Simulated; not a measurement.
Molecule: B$_{2}$H$_{3}$, charge -1, multiplicity 1. 
Structure (B3LYP-D3(BJ)/def2-TZVP minimum search):
```xyz
5

B     -0.2313    -0.0071     0.7939
B      0.1945     0.0059    -0.6675
H     -0.5645    -0.0173     1.9373
H      0.3451     1.0410    -1.2839
H      0.4035    -1.0181    -1.2852
```
Charge -1, spin multiplicity 1.

Basis-set convergence of Hartree-Fock and MP2 correlation energies (hartree) with the program. Cores are frozen in MP2, double hybrids, RPA and coupled cluster. Open shells: UHF or UKS. Spin-orbit coupling is left out. Non-relativistic.

```json
[
 {"basis": "aug-cc-pVDZ", "functions": "73", "E(HF)": "-51.01632", "E(corr, MP2)": "-0.19378"},
 {"basis": "aug-cc-pVTZ", "functions": "161", "E(HF)": "___", "E(corr, MP2)": "___"}
]
```

Problem. What belongs in the gaps?

Solution. 
- aug-cc-pVTZ, E(HF): -51.02963
- aug-cc-pVTZ, E(corr, MP2): -0.23027
